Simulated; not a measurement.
Values are calculated unless marked as measured or tabulated.
All-electron atom: Bh XIII in [Hg] 5f9 6p5.5 6f0.5 (fractional occupations, a model configuration). Code: a radial shooting solver on a logarithmic mesh with Libxc functionals. Model: Dirac Kohn-Sham, BLYP, spin-unpolarised, spherical densities, finite nucleus; open shells fill j = l - 1/2 first; Fermi nuclear charge, rms radius 5.97 fm (estimated from 0.836 A^(1/3) + 0.57 fm).

Spin-orbit splittings of the eigenvalues, e(l+1/2) - e(l-1/2), with zeta = 2 splitting/(2l+1) and mean radii in bohr:

shell  occ.  splitting (eV)  zeta (eV)  <r> j=l-1/2  <r> j=l+1/2
2p        6            8391       5594      0.03454      0.04705
3p        6            2008       1338       0.1074       0.1297
3d       10           362.3      144.9       0.1108       0.1170
4p        6           561.9      374.6       0.2445       0.2858
4d       10           95.07      38.03       0.2778       0.2891
4f       14           27.46      7.844       0.2691       0.2744
5p        6           157.3      104.9       0.5049       0.5853
5d       10           23.48      9.393       0.6216       0.6456
5f        9           4.963      1.418       0.7445       0.7580
6p      5.5           39.26      26.17        1.033        1.188
6d        0           5.289      2.116        1.347        1.390
6f      0.5           1.054     0.3011        1.748        1.767

Time and hardware: the calculation behind this needed 0.2 s on one thread (processor not recorded).
